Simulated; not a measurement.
Values are calculated unless marked as measured or tabulated.
Task: Species: Ts. Configuration: [Rn] 5f14 6d10 7s2 7p5 (a chosen configuration; the ground configuration is not known). Level of theory: scalar-relativistic Kohn-Sham, r2SCAN, spin-unpolarised, spherical densities, finite nucleus; meta-GGA in the generalised Kohn-Sham scheme; Fermi nuclear charge, rms radius 6.13 fm (estimated from 0.836 A^(1/3) + 0.57 fm) (a radial shooting solver on a logarithmic mesh with Libxc functionals). Some entries of the table are withheld. Estimate them.

orbital  occ.  eigenvalue (eV)  r(max) (bohr)  <1/r> (bohr^-1)
1s          2        -217488.6            (1)            211.8
2s          2        -45368.71        0.03126            49.94
2p          6        -32884.58        0.02995            33.38
3s          2        -12326.16        0.09146            17.52
3p          6        -9011.536         0.1017            13.10
3d         10        -7184.357        0.08485            11.66
4s          2        -3623.431         0.2033            7.605
4p          6        -2552.022         0.2316            5.996
4d         10        -1855.753         0.2349            5.328
4f         14              (2)         0.1975            4.944
5s          2        -993.4981         0.4040            3.601
5p          6        -635.3278         0.4686              (3)
5d         10        -376.4819         0.5134            2.476
6s          2        -208.6603         0.7851              (4)
5f         14        -142.2128         0.5548            2.067
6p          6        -105.2777         0.9549            1.293
6d         10         -32.0579          1.178           0.9620
7s          2         -25.3311          1.679           0.6935
7p          5          -6.3860          2.371           0.4450

Result: 
(1) 1s r(max) (bohr): 0.004615
(2) 4f eigenvalue (eV): -1235.118
(3) 5p <1/r> (bohr^-1): 2.884
(4) 6s <1/r> (bohr^-1): 1.692

Cost: the calculation behind this needed 0.18 s of wall time on one thread (processor not recorded).
